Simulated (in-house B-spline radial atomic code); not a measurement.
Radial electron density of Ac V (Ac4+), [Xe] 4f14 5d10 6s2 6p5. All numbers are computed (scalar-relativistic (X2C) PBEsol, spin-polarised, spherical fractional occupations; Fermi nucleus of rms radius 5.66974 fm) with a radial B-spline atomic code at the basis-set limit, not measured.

One-electron X2C: radii and densities carry no picture-change correction, so inner-shell <1/r> comes out high (for 1s by about 2 % at Z = 33, 5 % at 54, 10 % at 75, 30 % at 118) and <r> low.

Columns: r (bohr), 4πr²n(r) (electrons per bohr), bar.

```
0.000225    5.214 #
 0.00028    6.904 ##
0.000348    9.067 ##
0.000433    11.85 ###
0.000539    15.42 ####
0.000671    19.95 #####
0.000834    25.61 #######
 0.00104    32.74 ########
 0.00129    41.26 ##########
 0.00161    51.78 #############
   0.002    63.81 ################
 0.00249    77.52 ####################
  0.0031    92.26 #######################
 0.00386    107.1 ###########################
  0.0048    120.3 ###############################
 0.00597    130.3 #################################
 0.00743      135 ##################################
 0.00925    133.2 ##################################
  0.0115    125.9 ################################
  0.0143    116.5 ##############################
  0.0178    111.3 ############################
  0.0222    117.4 ##############################
  0.0276    136.3 ###################################
  0.0343      160 #########################################
  0.0427    173.1 ############################################
  0.0532      164 ##########################################
  0.0662    142.8 ####################################
  0.0823    136.2 ###################################
   0.102    153.2 #######################################
   0.127    164.7 ##########################################
   0.159    138.5 ###################################
   0.197    103.6 ##########################
   0.246    102.8 ##########################
   0.306    116.6 ##############################
    0.38    98.06 #########################
   0.473    59.81 ###############
   0.589     39.4 ##########
   0.733    33.94 #########
   0.912    25.38 ######
    1.14    15.06 ####
    1.41    9.565 ##
    1.76    6.394 ##
    2.19    3.387 #
    2.72    1.153 
    3.39     0.22 
    4.22  0.02172 
    5.25 0.0009388 
    6.53 1.49e-05
```

On this grid the curve has 4 maxima, near 0.00743, 0.0427, 0.127, 0.306 bohr.

The 6s up radial function P(r) = rR(r), positive near the nucleus:

```csv
r (bohr),P
0.000225,0.03362
0.000348,0.04428
0.000539,0.05762
0.000834,0.07395
0.00129,0.09321
0.002,0.1144
0.0031,0.1339
0.0048,0.1443
0.00743,0.1325
0.0115,0.08082
0.0178,-0.02139
0.0276,-0.1456
0.0427,-0.1831
0.0662,-0.006042
0.102,0.2465
0.159,0.08426
0.246,-0.352
0.473,0.3802
0.733,0.3019
1.14,-0.7475
1.76,-0.8571
2.72,-0.2636
4.22,-0.01928
```

The run behind this needed 0.35 s of wall time on one thread (processor not recorded).
